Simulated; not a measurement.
Reactions of CH7NOSSi, SMILES `CS[SiH](N)O`.

Gas-phase electronic energies from the program, PBE0-D4/def2-TZVP geometries. CCSD(T)/CBS is the MP2 limit (def2-TZVPP, def2-QZVPP) plus CCSD(T) − MP2 in def2-TZVPP, frozen cores. This one scheme is used for every species. Functionals use def2-TZVPP. B3LYP here is the variant with VWN-RPA as its local correlation; programs differ in this. Elements past krypton have def2 core potentials. For Br, I, Sn outer-core shells are correlated without core-valence functions, which leaves a few kJ/mol of doubt a bond. Scalar relativity is left out up to krypton. Each species was taken in one conformer, which may not be the lowest.

```
                                                                          reaction  B3LYP-D4 (kJ/mol)  ωB97X-V (kJ/mol)  CCSD/CBS(def2) (kJ/mol)  ωB97M-V (kJ/mol)  CCSD(T)/CBS(def2) (kJ/mol)
                `CS[SiH](N)O` + `[OH][SnH2][Br]` → `C[O][SnH2][Br]` + `N[SiH](O)S`                 38                39                       41                41                          42
                      `CS[SiH](N)O` + `C#C[SiH2]N` → `N[SiH2]C#C[SiH](N)O` + CH₃SH                 20                22                       20                22                          21
`CS[SiH](N)O` + `N[Si@H](F)N[Si@H](N)F` → `N[Si@H](O)N[Si@@H](N)F` + `CS[SiH](N)F`                 -6                -6                       -4                -6                          -6
                           `CS[SiH](N)O` + `NC1=CS1` → `CC1=C(N)S1` + `N[SiH](O)S`                -39               -37                      -38               -37                         -38
                `CS[SiH](N)O` + `[OH][SnH2][F]` → `CS[SiH](O)O` + `[NH2][SnH2][F]`                -26               -26                      -27               -27                         -27
                          `CS[SiH](N)O` + `N[SiH2]S` → `N[SiH2]S[SiH](N)O` + CH₃SH                -27               -25                      -22               -26                         -25
                       `CS[SiH](N)O` + `O[SiH2]CBr` → `N[SiH](O)CBr` + `CS[SiH2]O`                 -5                -4                       -2                -4                          -3
                                    `CS[SiH](N)O` + CH₃NH₂ → `CN[SiH](N)O` + CH₃SH                 -7                -6                       -8                -7                          -6
                              `CS[SiH](N)O` + `[SiH3]I` → `CS[SiH2]O` + `N[SiH2]I`                  4                 6                        6                 5                           6
                         `CS[SiH](N)O` + `OBC[SiH3]` → `CS[SiH](N)[SiH3]` + `OBCO`                208               209                      221               220                         219
```

Largest T1 diagnostic: 0.014, for `[OH][SnH2][F]`.

Wall-clock times of runs on species here (5 to 15 atoms): PBE0-D4/def2-TZVPP single point (27 runs), 0.35 to 15 s each on 2 to 4 threads, plus one NVIDIA H100 GPU for 5 of the runs; wB97X-V/def2-TZVPP single point (27 runs), 0.9 to 18 s each on 2 to 4 threads, plus one NVIDIA H100 GPU for 5 of the runs; wB97M-V/def2-TZVPP single point (27 runs), 1.1 to 21 s each on 2 to 4 threads, plus one NVIDIA H100 GPU for 5 of the runs; CCSD(T)/def2-QZVPP single point (2 runs), 10 to 14 s each on 2 to 4 threads, plus one NVIDIA H100 GPU for one of the runs; PBE0-D4/def2-TZVP relaxation (27 runs), 2.7 s to 3 min each on 2 to 4 threads, plus one NVIDIA H100 GPU for 6 of the runs; PBE0-D4/def2-TZVP vibrational analysis (15 runs), 7.5 s to 3.4 min each on 2 to 4 threads. They ran on various AMD EPYC, Arm Neoverse and Intel Xeon processors (where recorded). Some hosts and some GPUs were shared, and the program was a development build.
